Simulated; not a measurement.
Species: neutral livermorium. Configuration: [Rn] 5f14 6d10 7s2 7p4 (a chosen configuration; the ground configuration is not known).

All-electron calculation, scalar-relativistic Kohn-Sham, PBEsol, spin-polarised, spherical densities, finite nucleus; open shells are filled with parallel spins first (spin-orbit coupling, left out, can overturn this in heavy ions); Fermi nuclear charge, rms radius 6.12 fm (estimated from 0.836 A^(1/3) + 0.57 fm); hard spherical wall at 6 bohr. Program: a radial shooting solver on a logarithmic mesh with Libxc functionals.

Energy parts (eV):
total: -1405025.34
kinetic: 1923458.01
electron-nucleus: -3801780.82
Hartree: 492885.02
exchange-correlation: -19587.54

Orbitals (lengths in bohr, moments of r in powers of bohr; r(max) is where P^2 peaks; r(90%) holds 90 % of the orbital's charge):
orbital	occ.	eigenvalue (eV)	<r^4>	r(90%)	r(max)	<1/r>
1s up	1	-211928.6	4.922e-08	0.0176	0.004749	206.3
1s down	1	-211928.5	4.922e-08	0.0176	0.004749	206.3
2s up	1	-43947.76	5.828e-06	0.0611	0.03187	48.65
2s down	1	-43947.75	5.828e-06	0.0611	0.03187	48.65
2p up	3	-32110.35	7.701e-06	0.0654	0.03033	32.96
2p down	3	-32110.33	7.701e-06	0.0654	0.03033	32.96
3s up	1	-11889.36	0.0002098	0.149	0.09306	17.12
3s down	1	-11889.35	0.0002098	0.149	0.09306	17.12
3p up	3	-8748.203	0.0003327	0.168	0.1030	12.93
3p down	3	-8748.192	0.0003327	0.168	0.1030	12.93
3d up	5	-6983.750	0.0002726	0.160	0.08572	11.54
3d down	5	-6983.740	0.0002726	0.160	0.08572	11.54
4s up	1	-3464.762	0.003894	0.308	0.2067	7.454
4s down	1	-3464.748	0.003894	0.308	0.2067	7.454
4p up	3	-2450.219	0.006671	0.352	0.2348	5.902
4p down	3	-2450.204	0.006670	0.352	0.2348	5.902
4d up	5	-1780.324	0.008146	0.372	0.2379	5.255
4d down	5	-1780.308	0.008146	0.372	0.2379	5.255
4f up	7	-1177.378	0.007228	0.363	0.1997	4.881
4f down	7	-1177.363	0.007228	0.363	0.1997	4.881
5s up	1	-937.1182	0.05461	0.592	0.4099	3.547
5s down	1	-937.0906	0.05461	0.592	0.4099	3.547
5p up	3	-595.8407	0.1038	0.696	0.4750	2.845
5p down	3	-595.8145	0.1038	0.696	0.4750	2.845
5d up	5	-348.2193	0.1736	0.794	0.5212	2.436
5d down	5	-348.1865	0.1736	0.794	0.5212	2.436
6s up	1	-189.5612	0.8582	1.18	0.7997	1.650
6s down	1	-189.4908	0.8582	1.18	0.7996	1.650
5f up	7	-124.2401	0.3605	0.955	0.5660	2.020
5f down	7	-124.1962	0.3603	0.955	0.5660	2.020
6p up	3	-92.8952	2.161	1.49	0.9733	1.264
6p down	3	-92.8313	2.153	1.49	0.9735	1.264
6d up	5	-25.0030	8.263	2.08	1.216	0.9185
6d down	5	-24.7642	7.944	2.06	1.214	0.9238
7s up	1	-20.5080	28.05	2.84	1.746	0.6531
7s down	1	-19.7538	26.95	2.81	1.734	0.6614
7p up	3	-4.3814	106.1	4.03	2.504	0.4352
7p down	1	-3.1755	107.0	4.05	2.481	0.4370
7d up	0	6.0498	236.6	4.78	3.666	0.3328
7d down	0	7.1304	242.9	4.80	3.709	0.3276
6f up	0	9.9378	201.6	4.70	3.535	0.3392
6f down	0	11.0363	206.5	4.72	3.599	0.3387

The highest occupied level is 7p down at -3.175 eV. The spin density at the nucleus is -132.6 e/bohr^3 (1s -4.3, 2s 1.9, 3s 1.1, 4s 0.2, 5s 0.8, 6s 1.0, 7s -133.3).

The calculation behind this needed 0.49 s (wall time) on one thread (processor not recorded).
